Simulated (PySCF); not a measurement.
## A survey of $^{19}$F NMR shifts

Theory: NMR shieldings at PBE0/pcSseg-1/GIAO, GFN2-xTB geometry, in PySCF (one conformer, equivalent nuclei averaged, no relativistic terms, isolated molecule).

Shieldings were converted by a linear fit to measured shifts: $^{19}$F (scatter 6.0 ppm rms, 7.0 ppm with the 5 outliers that the fit left out vs CFCl3, solution or neat liquid, with a term for F on sp3 carbon). Occasional misses reach two or three times the rms, and more in compound classes unlike the fitted ones.

(1) Give the $^{19}$F shifts of `F[C@@H]1CCCO[C@@H]1F`, `N#C[C@@H]1CC[C@]2(F)C[C@H]12`.

(2) Match the shifts -103.8, -115.0, -126.5, -192.2, -233.5 ppm to `O=C1CCC[C@@H]1F`, `[H]/N=C\c1ccc(C(F)F)o1`, `C=CO/C=C/CF`, `C=C[C@@H]1CO[C@@H]1F`, `CO[SiH2]OCC(F)F`.

## Answers

(1) 
```
                                              compound                    environment  δ (ppm)
[F:1][C@@H:2]1[CH2:3][CH2:4][CH2:5][O:6][C@@H:7]1[F:8]  F8: fluorine on an sp3 carbon   -158.4
[F:1][C@@H:2]1[CH2:3][CH2:4][CH2:5][O:6][C@@H:7]1[F:8]  F1: fluorine on an sp3 carbon   -193.6
                          N#C[C@@H]1CC[C@]2(F)C[C@H]12      fluorine on an sp3 carbon   -186.1
```

(2) -103.8: [H]/N=C\c1ccc(C(F)F)o1 (fluorine of a CF2 group); -115.0: C=C[C@@H]1CO[C@@H]1F (fluorine on an sp3 carbon); -126.5: CO[SiH2]OCC(F)F (fluorine of a CF2 group); -192.2: O=C1CCC[C@@H]1F (fluorine on an sp3 carbon); -233.5: C=CO/C=C/CF (fluorine on an sp3 carbon).

Run times: 7 timed runs behind this (PBE0/pcSseg-1 NMR shielding; inputs of 14 to 17 atoms) needed 8.5 to 51 s of wall time each (median 26 s), on one thread of various AMD EPYC, Arm Neoverse and Intel Xeon processors. The hosts were shared with other jobs.
